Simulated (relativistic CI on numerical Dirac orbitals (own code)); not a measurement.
## Line list: Electric-dipole lines, Rn VIII

These numbers are calculated, not measured: Dirac-Coulomb-Breit CI, separate exchange-only KLI orbitals for each configuration, QED by a radiative potential, unscaled Slater integrals (own radial code, finite nucleus).

Configurations in the expansion (outside the closed core [Xe] 4f14): 5d10.6s, 5d10.6p, 5d10.6d, 5d9.6s2, 5d10.6f, 5d10.5f, 5d9.6s.5f, 5d10.6g, 5d10.7s, 5d9.6s.6p, 5d10.7p, 5d9.6s.5g, 5d10.7d, 5d10.5g, 5d10.8s, 5d10.8p, 5d9.6s.6d, 5d10.8d, 5d9.6s.7s, 5d9.6s.7p. Double excitations out of closed p, d and f shells are left out; levels of such configurations are missing from the list, as are those of other unlisted configurations, and high levels can miss mixing partners.

```csv
λ vac (Å),Lower,Upper,A (s⁻¹),E lower (cm⁻¹),E upper (cm⁻¹)
132.03,5d10.6s 2S_1/2 [1],5d9.6s.7p 2P°_3/2 [145],3.47e+11,0,757431
132.49,5d10.6s 2S_1/2 [1],5d9.6s.7p 2P°_1/2 [144],4.14e+11,0,754754
135.47,5d10.6s 2S_1/2 [1],5d9.6s.7p 2P°_3/2 [138],1.45e+11,0,738177
135.75,5d10.6s 2S_1/2 [1],5d9.6s.7p 4P°_3/2 [137],2.34e+11,0,736640
139.31,5d10.6s 2S_1/2 [1],5d9.6s.7p 2P°_3/2 [133],2.86e+11,0,717837
139.57,5d10.6s 2S_1/2 [1],5d9.6s.5f 2P°_1/2 [131],1.31e+12,0,716474
139.63,5d10.6s 2S_1/2 [1],5d9.6s.5f 2P°_3/2 [130],9.39e+11,0,716162
374.98,5d9.6s.5f 4H°_13/2 [46],5d9.6s.5g 4I_15/2 [155],3.36e+10,555397,822076
413.35,5d10.5f 2F°_5/2 [5],5d10.5g 2G_7/2 [41],2.73e+10,298366,540290
415.77,5d10.5f 2F°_7/2 [6],5d10.5g 2G_9/2 [40],2.82e+10,299641,540158
420.59,5d9.6s.6p 4P°_5/2 [10],5d9.6s.6d 4D_5/2 [77],1.79e+10,369465,607223
425.84,5d9.6s.6p 4F°_3/2 [15],5d9.6s.6d 4G_5/2 [105],2.37e+10,407679,642510
434.07,5d9.6s.6p 2F°_5/2 [12],5d9.6s.6d 4D_7/2 [85],1.64e+10,381922,612299
439.18,5d9.6s.6p 2F°_5/2 [16],5d9.6s.6d 4G_7/2 [108],1.93e+10,420325,648022
442.19,5d9.6s.6p 4F°_7/2 [11],5d9.6s.6d 4G_9/2 [78],2.34e+10,381563,607710
460.98,5d10.6p 2P°_1/2 [2],5d10.6d 2D_3/2 [8],2.06e+10,115447,332374
510.75,5d9.6s2 2D_5/2 [4],5d9.6s.6p 2D°_5/2 [32],1.81e+10,276923,472714
511.33,5d9.6s2 2D_3/2 [7],5d9.6s.6p 2D°_3/2 [37],2.43e+10,312622,508189
519.44,5d9.6s2 2D_5/2 [4],5d9.6s.6p 2F°_7/2 [31],8.14e+09,276923,469439
529.30,5d9.6s2 2D_3/2 [7],5d9.6s.6p 2F°_5/2 [34],1.91e+10,312622,501552
530.09,5d9.6s.6p 4F°_9/2 [19],5d9.6s.6d 4G_11/2 [82],2.04e+10,422691,611338
537.72,5d9.6s2 2D_5/2 [4],5d9.6s.6p 2P°_3/2 [28],1.58e+10,276923,462893
538.76,5d9.6s.6p 4D°_7/2 [21],5d9.6s.6d 4F_9/2 [91],1.38e+10,433335,618945
538.76,5d9.6s.6p 2F°_7/2 [31],5d9.6s.6d 2G_9/2 [113],1.50e+10,469439,655049
540.14,5d9.6s2 2D_5/2 [4],5d9.6s.6p 2F°_7/2 [27],1.44e+10,276923,462060
575.94,5d10.6d 2D_3/2 [8],5d10.6f 2F°_5/2 [35],1.30e+10,332374,506003
581.64,5d10.6p 2P°_3/2 [3],5d10.6d 2D_5/2 [9],1.60e+10,167194,339122
596.03,5d10.6d 2D_5/2 [9],5d10.6f 2F°_7/2 [36],1.60e+10,339122,506900
598.11,5d10.6s 2S_1/2 [1],5d10.6p 2P°_3/2 [3],6.81e+09,0,167194
1287.6,5d10.7p 2P°_3/2 [25],5d10.7d 2D_5/2 [39],3.69e+09,448811,526475
```

Terms are leading LS components. Brackets give the number of a level in order of energy, since labels repeat. The list gives strong lines, with weight on those to low levels, without lines whose two gauges differ by over a factor of 2.5, among the lowest 156 of 192 levels, so that lines to higher ones, which can be the strongest, are missing. Levels whose partners in the same complex of configurations lie outside the list can be far off, and so can their lines. Rates are taken at the computed energies, electric ones in the length gauge.

At this charge configurations can still be misplaced by up to about 7 % of their energy. Levels and lines within the n = 5 or 6 shells can be off by up to 10 % or somewhat more, and those that change n by about 2 %, since core polarisation is missing. Levels that differ in their count of f electrons can be misplaced by several ten thousand cm⁻¹, since the correlation energy of f electrons is missing or only estimated; rates across such gaps can be off by orders of magnitude.

LS names give the leading component of a level, which can be under half, so a name can repeat, a term be missing and a line seem to break the LS rules.

The run behind this took 2.3 s of wall time on one thread of Arm Neoverse V1. The host was shared with other jobs.
